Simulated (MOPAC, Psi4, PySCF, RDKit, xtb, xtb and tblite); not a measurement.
Two geometries of SMILES C(CC(C)C)O[SiH3], relaxed at GFN2-xTB with one dihedral held; other torsions can differ between them too.

Structure A

```
21

C     -4.4207     2.0284    -0.4037
C     -3.2655     1.1430     0.0585
C     -2.4399     1.8581     1.1252
C     -2.3980     0.7554    -1.1436
C     -1.2622    -0.2254    -0.8102
O     -1.5562    -1.0855     0.2488
Si    -2.3941    -2.4701     0.2528
H     -4.0418     2.9496    -0.8423
H     -5.0265     1.5178    -1.1493
H     -5.0597     2.2873     0.4372
H     -3.6791     0.2306     0.4966
H     -1.9680     2.7469     0.7100
H     -3.0750     2.1621     1.9544
H     -1.6677     1.1990     1.5113
H     -3.0490     0.2913    -1.8899
H     -1.9605     1.6488    -1.5913
H     -0.9989    -0.7984    -1.7066
H     -0.3735     0.3372    -0.4984
H     -3.7885    -2.2984    -0.1730
H     -2.2672    -2.8071     1.6606
H     -1.7855    -3.4521    -0.6510
```

Structure B

```
21

C      0.5685    -3.5579    -1.2142
C      0.2467    -2.2170    -0.5574
C      0.0342    -2.4088     0.9427
C     -0.9903    -1.5941    -1.2132
C     -1.2265    -0.1261    -0.8258
O     -1.2095     0.7289    -1.9319
Si    -2.3076     0.9601    -3.0964
H     -0.2676    -4.2451    -1.1013
H      0.7671    -3.4301    -2.2757
H      1.4452    -4.0070    -0.7533
H      1.0955    -1.5418    -0.7115
H     -0.7904    -3.0960     1.1207
H      0.9289    -2.8217     1.4033
H     -0.1967    -1.4649     1.4301
H     -0.8614    -1.6224    -2.2967
H     -1.8686    -2.1940    -0.9682
H     -2.1779    -0.0149    -0.2933
H     -0.4251     0.2245    -0.1659
H     -2.5173    -0.2358    -3.9214
H     -1.6522     2.0368    -3.8193
H     -3.6090     1.3324    -2.5310
```

Question: Which is lower in energy at the level Psi4 with B3LYP-D3(BJ)/def2-SVP // GFN2-xTB, and by how much?

Answer: A is lower, by 10.85 kJ/mol (dihedral C2–C4–C5–O6: 30° in A, 120° in B).

E(B) − E(A) in kJ/mol at the other levels, on the same two geometries: GFN2-xTB (xtb and tblite) 3.06; MMFF94 // GFN2-xTB (RDKit) 6.77; B3LYP/def2-SVP // GFN2-xTB (Psi4) 6.35; PBE/def2-SVP // GFN2-xTB (Psi4) 7.23; PBE-D3(BJ)/def2-SVP // GFN2-xTB (Psi4) 9.91; UFF // GFN2-xTB (RDKit) 10.73; PM3, restricted, heats of formation // GFN2-xTB (MOPAC) -5.49; PM7, restricted, heats of formation // GFN2-xTB (MOPAC) -6.61; GFN1-xTB // GFN2-xTB (xtb) 2.18; restricted B3LYP/6-31G*, spherical d, density fitting // GFN2-xTB (PySCF) 4.38; restricted MP2 (frozen core)/6-31G*, spherical d // GFN2-xTB (PySCF) 9.44; restricted LDA (SVWN5)/6-31G*, spherical d, density fitting // GFN2-xTB (PySCF) 9.50; restricted Hartree-Fock/6-31G*, spherical d, density fitting // GFN2-xTB (PySCF) 5.11.
